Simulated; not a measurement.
The gradient vanishes at this geometry of [AuH2]−.

```xyz
3

Au     0.0000     0.0000     0.0000
H      1.6884     0.0000     0.0000
H     -1.6884     0.0000     0.0000
```
Charge -1, spin multiplicity 1.

Task: Is this stationary point a minimum or a saddle point for Hartree-Fock/def2-TZVPD with def2 ECPs, restricted? Give the evidence from the Hessian.

Result: Minimum. Modes (cm⁻¹): 748, 748, 1571, 1868. Spin–orbit coupling is left out, which matters for heavy atoms.
